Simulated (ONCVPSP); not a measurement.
Building the ONCV potential for neptunium (Np) (LDA (Perdew-Wang 92), scalar-relativistic).

```
Element                 : Np
Generator               : ONCVPSP 4.0.1
Type                    : optimised norm-conserving Vanderbilt (ONCV)
Functional              : LDA (Perdew-Wang 92)
Relativity              : scalar-relativistic
Frozen core             : [Xe] 4f14 5d10
Valence charge          : 15
Reference configuration : 5f4 6s2 6p6 6d1.5 7s1.5
Partial waves           : 6s+7s: rc 2.65 bohr, ncon 4, nbas 7, qcut 3.8 1/bohr, 2 projectors; 6p: rc 2.45 bohr, ncon 3, nbas 6, qcut 5.6 1/bohr, 1 projector; 6d: rc 3.60 bohr, ncon 4, nbas 9, qcut 4.9 1/bohr, 2 projectors, debl 3.5 Ha; 5f: rc 1.65 bohr, ncon 4, nbas 9, qcut 9.3 1/bohr, 2 projectors, debl 2.7 Ha
Local potential         : polynomial inside 1.40 bohr (lpopt 1, dvloc0 0 Ha)
Core correction         : Teter function, fcfact 3.75, rcfact 1.2
```

All-electron outer shells of the reference configuration (LDA (PZ), scalar-relativistic, ld1.x):

```csv
shell,level (eV),outermost node (bohr),outermost maximum (bohr)
5d,-104.25,0.42,0.78
6s,-49.74,0.76,1.31
6p,-23.71,0.87,1.58
7s,-4.32,1.71,3.42
5f,-3.99,0.43,1.02
6d,-2.18,1.05,2.38
```

Results:

```json
{
 "Cutoffs needed": "37 Ha and 41 Ha (the cutoffs (Ha) at which the residual kinetic energy of the hardest occupied pseudo-wave falls to 1 and 0.1 mHa per electron)",
 "Ghost test": "no bound ghost flagged; GHOST(+) flagged for s at 6.4 eV",
 "Largest excitation error": "+158 meV (all-electron minus pseudo) for 5f3 6s2 6p6 6d2 7s1, out of 4 test configurations",
 "rms error of d²Exc/dni dnj": "5.99 mHa without and 2.77 mHa with the model core"
}
```

Generation and tests took about 9.6 s on one core of a shared server CPU.
